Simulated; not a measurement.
The numbers below are computed, except where a source is named.
Isoelectronic series with 5 electrons, all held in the configuration [He] 2s2 2p1, which need not be the ground one along the series. Level of theory: Dirac Kohn-Sham, PBEsol, spin-unpolarised, spherical densities, finite nucleus; open shells are shared between the two j in proportion to 2j + 1; Fermi nuclear charge, rms radius of each element as measured or else 0.836 A^(1/3) + 0.57 fm (a radial shooting solver on a logarithmic mesh with Libxc functionals). Total energies (hartree) and mean radii <r> (bohr):

ion     E (hartree)    2p3/2    2p1/2    2s1/2    1s1/2
Sn45+   -3437.67974   0.1038  0.09908   0.1185  0.02895
I48+    -3888.01501  0.09753  0.09248   0.1109  0.02713
Ba51+    -4369.7729  0.09192  0.08656   0.1040  0.02549
Pr54+    -4883.9354  0.08689  0.08123  0.09779  0.02401
Sm57+    -5431.5546  0.08237  0.07639  0.09217  0.02267
Tb60+    -6013.9155  0.07826  0.07197  0.08704  0.02144
Er63+    -6632.2422  0.07453  0.06791  0.08233  0.02031
Lu66+    -7288.1146  0.07112  0.06417  0.07799  0.01926
W69+     -7983.2741  0.06798  0.06069  0.07397  0.01829
Ir72+    -8719.5140  0.06509  0.05746  0.07023  0.01739
Hg75+    -9498.9420  0.06242  0.05443  0.06674  0.01654
Bi78+   -10323.9658  0.05994  0.05159  0.06346  0.01575
Rn81+   -11196.9979  0.05763  0.04891  0.06038  0.01500
Ac84+   -12121.8055  0.05547  0.04637  0.05747  0.01429
U87+    -13100.6809  0.05346  0.04396  0.05471  0.01362
Am90+   -14138.7771  0.05157  0.04166  0.05209  0.01298
Cf93+   -15241.0315  0.04979  0.03946  0.04958  0.01237
Md96+   -16411.3504  0.04811  0.03734  0.04719  0.01178
Rf99+   -17656.3289  0.04653  0.03530  0.04489  0.01121
Bh102+  -18983.8967  0.04503  0.03332  0.04268  0.01067

Run times: 20 timed runs behind this took 0.05 to 0.06 s of wall time each (median 0.06 s), on one thread (processor not recorded).
